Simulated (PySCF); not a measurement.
Species: CF3CH(OH)CH3, C3H5F3O.
Numbering: `[CH3:1][C@H:2]([OH:3])[C:4]([F:5])([F:6])[F:7]` (hydrogens: H8, H9, H10 on C1; H11 on C2; H12 on O3)

Method: core-valence-separated Tamm–Dancoff BHandHLYP/aug-pcX-1 (pcseg-1 on H) in PySCF, non-relativistic, gas phase, PBE0-D3(BJ)/def2-SVP geometry.

Computed oxygen K-edge spectrum, Gaussian lines of 0.5 eV full width, highest printed point 100; it ends one width below the last computed root. No empirical shift is added; at this level the pattern usually sits a few eV under experiment.

```json
{"photon energy (eV)": "532.0", "absorption": "0"}
{"photon energy (eV)": "532.1", "absorption": "2"}
{"photon energy (eV)": "532.2", "absorption": "5"}
{"photon energy (eV)": "532.3", "absorption": "12"}
{"photon energy (eV)": "532.4", "absorption": "24"}
{"photon energy (eV)": "532.5", "absorption": "38"}
{"photon energy (eV)": "532.6", "absorption": "47"}
{"photon energy (eV)": "532.7", "absorption": "47"}
{"photon energy (eV)": "532.8", "absorption": "38"}
{"photon energy (eV)": "532.9", "absorption": "24"}
{"photon energy (eV)": "533.0", "absorption": "13"}
{"photon energy (eV)": "533.1", "absorption": "5"}
{"photon energy (eV)": "533.2", "absorption": "2"}
{"photon energy (eV)": "533.3", "absorption": "0"}
{"photon energy (eV)": "533.4", "absorption": "0"}
{"photon energy (eV)": "533.5", "absorption": "0"}
{"photon energy (eV)": "533.6", "absorption": "0"}
{"photon energy (eV)": "533.7", "absorption": "0"}
{"photon energy (eV)": "533.8", "absorption": "0"}
{"photon energy (eV)": "533.9", "absorption": "1"}
{"photon energy (eV)": "534.0", "absorption": "2"}
{"photon energy (eV)": "534.1", "absorption": "8"}
{"photon energy (eV)": "534.2", "absorption": "19"}
{"photon energy (eV)": "534.3", "absorption": "39"}
{"photon energy (eV)": "534.4", "absorption": "65"}
{"photon energy (eV)": "534.5", "absorption": "88"}
{"photon energy (eV)": "534.6", "absorption": "100"}
{"photon energy (eV)": "534.7", "absorption": "97"}
{"photon energy (eV)": "534.8", "absorption": "84"}
{"photon energy (eV)": "534.9", "absorption": "67"}
{"photon energy (eV)": "535.0", "absorption": "50"}
{"photon energy (eV)": "535.1", "absorption": "36"}
{"photon energy (eV)": "535.2", "absorption": "26"}
{"photon energy (eV)": "535.3", "absorption": "21"}
{"photon energy (eV)": "535.4", "absorption": "19"}
{"photon energy (eV)": "535.5", "absorption": "20"}
{"photon energy (eV)": "535.6", "absorption": "22"}
{"photon energy (eV)": "535.7", "absorption": "24"}
{"photon energy (eV)": "535.8", "absorption": "24"}
{"photon energy (eV)": "535.9", "absorption": "23"}
{"photon energy (eV)": "536.0", "absorption": "20"}
```

**Question.** Where are the maxima, and which lines make them up?

**Answer.** 3 maxima:
- 532.6 eV: O3 (alcohol oxygen), 532.65 eV, f = 0.020, 100 % of the height at the exact maximum
- 534.6 eV: O3 (alcohol oxygen), 534.56 eV, f = 0.033, 78 % of the height at the exact maximum; O3 (alcohol oxygen), 534.86 eV, f = 0.016, 22 % of the height at the exact maximum
- 535.8 eV: O3 (alcohol oxygen), 535.65 eV, f = 0.007, 65 % of the height at the exact maximum; O3 (alcohol oxygen), 535.98 eV, f = 0.006, 33 % of the height at the exact maximum

Further lines of some strength in the range: O3, 535.19 eV, f = 0.005.

Roots within 0.03 eV on the same or equivalent atoms count as one line; shares under 12 % aren't listed.

Vibrational structure and lifetime widths aren't in the curve. The ionisation threshold wasn't computed; near and above it a finite basis only mimics Rydberg series and continuum.

Shape of the structure used: `[CH3:1][C@H:2]([OH:3])[C:4]([F:5])([F:6])[F:7]`: C1–C2–C4–F5 -67°, H–O3–C2–C1 179°.

One conformer stands for the species.

The PySCF run behind this (12 atoms in its input) took 32 s of wall time on one thread (processor not recorded).
